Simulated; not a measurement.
All-electron atom: the lead ion Pb2+ in [Hg] (the NIST ground configuration). Method: Dirac Kohn-Sham, PBE, spin-unpolarised, spherical densities, point nucleus; speed of light set to 274.072 atomic units (2 times the physical value, a model run); computed with a radial shooting solver on a logarithmic mesh with Libxc functionals.

Radial electron density D(r) = 4 pi r^2 rho(r):

r (bohr)   D(r) (e/bohr)
0.0007101          2.993
0.0009547          5.058
0.001284           8.429
0.00174            13.97
0.002339           22.28
0.00317            34.72
0.004262           51.10
0.00573            70.79
0.007765           91.11
0.01044            105.2
0.01415            108.3
0.01902            102.1
0.02558            100.1
0.03466            117.9
0.0466             144.5
0.06316            146.3
0.08492            125.7
0.1142             130.5
0.1547             139.6
0.208              100.7
0.2819             85.10
0.3791             96.31
0.5096             60.87
0.6907             29.07
0.9286             23.80
1.258              14.95
1.692              6.219
2.275              2.269
3.083             0.6574
4.145             0.1077
5.618           0.005875

D(r) has 4 maxima, at r = 0.0131, 0.0551, 0.143, 0.361 bohr, and minima at 0.0232, 0.0950, 0.258 bohr, inside which lie 1.95, 11.39, 30.36 electrons.

Cost: the run behind this took 0.19 s of wall time on one thread (processor not recorded).
